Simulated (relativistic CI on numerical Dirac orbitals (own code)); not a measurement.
Radial Dirac CI calculation of Db VIII: levels, rates and radial parameters.

Command:

```sh
python run_levels.py task.json out
```

Input:

```
atom Db  Z=105  charge=7  electrons=98
nucleus A=268  rms_radius_fm=5.9599
hamiltonian dirac-coulomb  breit=on  qed=on  c_scale=1
orbitals kli  potential=per-configuration
slater_scale 1
correlation none
mixing on
configurations
  [Rn] 5f12
  [Xe] 4f14 5d10 5f14 6s2 6p4
  [Xe] 4f14 5d10 5f13 6s2 6p5
  [Xe] 4f14 5d10 5f12 6s2 6p5 6d
  [Rn] 5f10 6d2
  [Rn] 5f11 6d
  [Xe] 4f14 5d10 5f13 6s2 6p4 6d
  [Xe] 4f14 5d10 5f12 6s2 6p4 6d2
  [Rn] 5f11 7s
  [Xe] 4f14 5d10 5f13 6s2 6p4 7s
  [Xe] 4f14 5d10 5f14 6s 6p5
  [Xe] 4f14 5d10 5f12 6s2 6p5 6f
  [Xe] 4f14 5d10 5f14 6p6
  [Rn] 5f11 5g
  [Xe] 4f14 5d10 5f12 6s2 6p5 7s
  [Xe] 4f14 5d10 5f13 6s 6p6
  [Xe] 4f14 5d10 5f12 6s 6p6 6d
  [Xe] 4f14 5d10 5f13 6s2 6p4 7p
  [Rn] 5f11 7p
  [Xe] 4f14 5d10 5f12 6s2 6p5 6g
  [Xe] 4f14 5d10 5f13 6s2 6p4 6f
  [Rn] 5f10 7s2
  [Xe] 4f14 5d10 5f12 6s2 6p5 7p
  [Rn] 5f11 6f
  [Rn] 5f10 6d 7p
  [Xe] 4f14 5d10 5f11 6s2 6p5 7s2
  [Xe] 4f14 5d10 5f12 6s 6p6 6f
  [Rn] 5f11 7d
  [Xe] 4f14 5d10 5f13 5g 6s2 6p4
  [Rn] 5f11 8s
  [Rn] 5f10 7s 7p
  [Xe] 4f14 5d10 5f12 6s2 6p4 7s2
  [Xe] 4f14 5d10 5f12 6s2 6p5 7d
  [Xe] 4f14 5d10 5f13 6s2 6p4 6g
  [Xe] 4f14 5d10 5f12 6s2 6p5 8s
  [Xe] 4f14 5d10 5f13 6s 6p5 7p
  [Rn] 5f11 8d
  [Xe] 4f14 5d9 5f13 6s2 6p6
  [Rn] 5f11 9s
  [Xe] 4f14 5d10 5f12 5g 6s2 6p5
end
```

Hardware: one thread of Neoverse-N1, on a shared host. Rates were computed among at most 200 levels.

How large is the problem, and how long does it take?

27911 determinants at the lowest M give 27911 levels; 376 SCF iterations in all; about 290 s of CPU and 2.2 GiB at the peak.
